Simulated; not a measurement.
Rh38+, 7 electrons, occupied as 1s1 2s2 2p3 3s1 (not the ground configuration). Method: scalar-relativistic Kohn-Sham, r2SCAN, spin-polarised, spherical densities, finite nucleus; open shells are filled with parallel spins first (spin-orbit coupling, left out, can overturn this in heavy ions); meta-GGA in the generalised Kohn-Sham scheme; Fermi nuclear charge, rms radius 4.4945 fm; computed with a radial shooting solver on a logarithmic mesh with Libxc functionals.

Normalised radial functions P(r) = r R(r), r in bohr:

r          2p up
0.003672  0.0408
0.004557  0.0599
0.005656  0.0878
0.007019  0.1283
0.008711  0.1865
0.01081   0.2692
0.01342   0.3846
0.01665   0.5428
0.02067   0.7538
0.02565   1.0255
0.03184   1.3601
0.03951   1.7476
0.04904   2.1591
0.06086   2.5406
0.07554   2.8150
0.09375   2.8946
0.1164    2.7141
0.1444    2.2707
0.1792    1.6503
0.2224    1.0081
0.2761    0.4970
0.3426    0.1896
0.4252    0.0521
0.5278    0.0095
0.655     0.0011
0.8129    0.0001
1.009     0.0000

2p up: eigenvalue -5774.4 eV, 0 radial nodes, <r> = 0.115 bohr, 90 % of the charge inside 0.185 bohr.

Timing: the run behind this needed 0.14 s of wall time on one thread of Intel Xeon Platinum 8259CL. The host was shared, so the time is rough.
